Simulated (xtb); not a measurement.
xtb was given this input:
```
$ xtb mol.xyz --gfn 2 --chrg 3 --uhf 1 --json

# file mol.xyz
3

O     -1.48961561     0.17688023    -0.04245102
Si    -0.00491603    -0.05453814     0.03992787
O      1.49821866    -0.08143848    -0.02742276
```

Q: What does this run give for the total energy, partial charges in atom order?

A: 
- total energy: -7.0262 Eh
- partial charges in atom order: O1 1.07, Si2 0.87, O3 1.07

This is a hypothetical SiO₂ trication at a fixed, unrelaxed geometry, far from the species GFN2-xTB is meant for. The doublet is set by the input and may not be the ground state, and the highest occupied levels are nearly degenerate and fractionally filled.
